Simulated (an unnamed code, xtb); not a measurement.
One start relaxed at several levels (xtb for GFN2-xTB, else the unnamed code in def2-TZVP; the unnamed code runs restricted): CH8OSi2 (intended: SMILES C[SiH2][SiH2]O), positions of C1 and O4 exchanged.

```xyz
12

C      0.0012     2.2413    -0.5901
Si     0.6784    -0.8020     0.2717
Si     0.2266     0.7025    -1.3146
O     -0.7434    -0.8706     1.4785
H     -0.5218    -1.6173     2.2681
H     -1.6695    -1.1625     0.9420
H     -0.8832     0.1278     1.9416
H      1.9053    -0.4118     0.9815
H      0.8632    -2.1240    -0.3445
H     -1.0001     0.3076    -2.0228
H      1.3479     0.7639    -2.2641
H     -0.2043     2.8451    -1.3475
```
Charge 0, spin multiplicity 1.

Bonds are judged by distance (1.2 times the sum of covalent radii, 1.32 for bridging hydrogen, 1.5 where pieces are held stiffly; atoms across a flat four-ring of two O, N, S or halogen bridges, and doubly bridged s-block atoms, are not joined).

```json
[
 {"level": "GFN2-xTB", "first stationary point": "very flat minimum (lowest mode 17 cm⁻¹; its symmetry is not resolved)", "lowering from it (kcal/mol)": "0.0", "final structure": "complex of CH4Si + H2OSi + H2 (closest contact Si···O 2.4 Å), C=[SiH2].O=[SiH2].[H][H]", "point group": "C1", "C–Si bonds (Å)": "1.755", "Si–Si bonds (Å)": "-", "C–H bonds (Å)": "1.077", "lowest mode (cm⁻¹)": "17", "rough cost (core-s, shared machine)": "-"},
 {"level": "PBE", "first stationary point": "minimum of the loosely bound pieces", "lowering from it (kcal/mol)": "0.0", "final structure": "complex of CH6Si2 + H2O (closest contact C···H 2.4 Å), C1[SiH2][SiH2]1.O", "point group": "C1", "C–Si bonds (Å)": "1.917 to 1.919", "Si–Si bonds (Å)": "2.260", "C–H bonds (Å)": "1.096", "lowest mode (cm⁻¹)": "43", "rough cost (core-s, shared machine)": "300"},
 {"level": "B3LYP (VWN5)", "first stationary point": "minimum of the loosely bound pieces", "lowering from it (kcal/mol)": "0.0", "final structure": "complex of CH6Si2 + H2O (closest contact H···H 2.5 Å), C1[SiH2][SiH2]1.O", "point group": "C1", "C–Si bonds (Å)": "1.911", "Si–Si bonds (Å)": "2.254", "C–H bonds (Å)": "1.088", "lowest mode (cm⁻¹)": "35", "rough cost (core-s, shared machine)": "500"}
]
```

Distances between the pieces and their soft modes are only loosely converged.
GFN2-xTB: Another start of this set ends 49.6 kcal/mol lower at this level (the intended structure, SMILES C[SiH2][SiH2]O; Cs).
PBE: Another start of this set ends 53.3 kcal/mol lower at this level (the intended structure, SMILES C[SiH2][SiH2]O; C1).
B3LYP (VWN5): Another start of this set ends 58.7 kcal/mol lower at this level (the intended structure, SMILES C[SiH2][SiH2]O; C1).
